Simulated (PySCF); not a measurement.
C4H14Al2O2, singlet, geometry from GFN2-xTB (such geometries of metal compounds can be far from the true shape); MP2/pcseg-0 run with PySCF.

Input for PySCF:
```python
from pyscf import gto, scf, mp

mol = gto.M(
    atom='''
Al    1.39945989    0.03024722   -0.00093552
Al   -1.39945989   -0.03024722    0.00093552
O    -0.02594587    1.20046310    0.00049791
H    -0.04655351    2.15390639   -0.00009484
C     2.32675737    0.04789795    1.76131640
H     2.99709786   -0.81021845    1.85383065
H     1.68453308    0.03902273    2.64616284
H     2.96914623    0.92740210    1.85077888
C     2.32429823    0.05262761   -1.76442556
H     3.00396762   -0.79830224   -1.85477182
H     2.95681205    0.93890324   -1.85781076
H     1.68110833    0.03372054   -2.64841273
O     0.02594587   -1.20046310   -0.00049791
H     0.04655351   -2.15390639    0.00009484
C    -2.32429823   -0.05262761    1.76442556
H    -2.95681205   -0.93890324    1.85781076
H    -3.00396762    0.79830224    1.85477182
H    -1.68110833   -0.03372054    2.64841273
C    -2.32675737   -0.04789795   -1.76131640
H    -2.96914623   -0.92740210   -1.85077888
H    -1.68453308   -0.03902273   -2.64616284
H    -2.99709786    0.81021845   -1.85383065
''',
    basis='pcseg-0',
    verbose=4,
)

mf = scf.RHF(mol)
mf.kernel()

pt = mp.MP2(mf, frozen=16)
pt.kernel()
print('E(MP2) = %.10f' % pt.e_tot)
mf.analyze()
```

Output, abridged:

```
PySCF version 2.14.0

[INPUT] verbose = 4
[INPUT] num. atoms = 22
[INPUT] num. electrons = 80
[INPUT] charge = 0
[INPUT] spin (= nelec alpha-beta = 2S) = 0
[INPUT] symmetry False subgroup None
[INPUT] Mole.unit = angstrom
[INPUT] Symbol           X                Y                Z      unit          X                Y                Z       unit  Magmom
[...]
nuclear repulsion = 555.82721329039
number of shells = 30
number of NR pGTOs = 186
number of NR cGTOs = 108
basis = pcseg-0
ecp = {}

******** <class 'pyscf.scf.hf.RHF'> ********
method = RHF
initial guess = minao
damping factor = 0
level_shift factor = 0
DIIS = <class 'pyscf.scf.diis.CDIIS'>
diis_start_cycle = 1
diis_space = 8
diis_damp = 0
SCF conv_tol = 1e-09
SCF conv_tol_grad = None
SCF max_cycles = 50
direct_scf = True
direct_scf_tol = 1e-13
Set gradient conv threshold to 3.16228e-05
Initial guess from minao.
init E= -792.385105926963
[...]
cycle= 1 E= -791.895557504927  delta_E= 0.49  |g|= 0.582  |ddm|= 4.19
[...]
cycle= 2 E= -791.979245494615  delta_E= -0.0837  |g|= 0.258  |ddm|= 0.887
[...]
cycle= 3 E= -791.992275201569  delta_E= -0.013  |g|= 0.069  |ddm|= 0.286
[...]
cycle= 4 E= -791.993576952073  delta_E= -0.0013  |g|= 0.00551  |ddm|= 0.108
[...]
cycle= 5 E= -791.993593979324  delta_E= -1.7e-05  |g|= 0.00148  |ddm|= 0.0159
[...]
cycle= 6 E= -791.993595060908  delta_E= -1.08e-06  |g|= 0.000491  |ddm|= 0.00419
[...]
cycle= 7 E= -791.993595173049  delta_E= -1.12e-07  |g|= 8.83e-05  |ddm|= 0.00116
[...]
cycle= 8 E= -791.993595178229  delta_E= -5.18e-09  |g|= 1.65e-05  |ddm|= 0.000295
[...]
cycle= 9 E= -791.99359517841  delta_E= -1.81e-10  |g|= 2.09e-06  |ddm|= 5.93e-05
[...]
Extra cycle  E= -791.993595178412  delta_E= -1.82e-12  |g|= 7.28e-07  |ddm|= 4.21e-06
converged SCF energy = -791.993595178412

******** <class 'pyscf.mp.mp2.RMP2'> ********
nocc = 24, nmo = 92
frozen orbitals 16
E(RMP2) = -792.669080452323  E_corr = -0.67548527391042
E(SCS-RMP2) = -792.67536367051  E_corr = -0.681768492097577
E_corr(same-spin) = -0.148631349917224
E_corr(oppo-spin) = -0.526853923993196
E(MP2) = -792.6690804523
**** SCF Summaries ****
Total Energy =                        -791.993595178412306
Nuclear Repulsion Energy =             555.827213290390091
One-electron Energy =                -2200.578638457197940
Two-electron Energy =                  852.757829988395542
Two-electron Coulomb Energy =          931.225393885254789
DFT Exchange-Correlation Energy =      -78.467563896859247
HOMO-LUMO gap [eV] =                    14.091934835832163
**** MO energy ****
[...]
 ** Mulliken pop on meta-lowdin orthogonal AOs  **
 ** Mulliken pop  **
 ** Mulliken atomic charges  **
charge of    0Al =      1.06318
charge of    1Al =      1.06318
charge of    2O =     -0.72786
charge of    3H =      0.35146
charge of    4C =     -0.65040
charge of    5H =      0.10098
charge of    6H =      0.10504
charge of    7H =      0.10099
charge of    8C =     -0.65040
charge of    9H =      0.10099
charge of   10H =      0.10098
charge of   11H =      0.10504
charge of   12O =     -0.72786
charge of   13H =      0.35146
charge of   14C =     -0.65040
charge of   15H =      0.10098
charge of   16H =      0.10099
charge of   17H =      0.10504
charge of   18C =     -0.65040
charge of   19H =      0.10099
charge of   20H =      0.10504
charge of   21H =      0.10098
Dipole moment(X, Y, Z, Debye): -0.00000, -0.00000, -0.00000
```
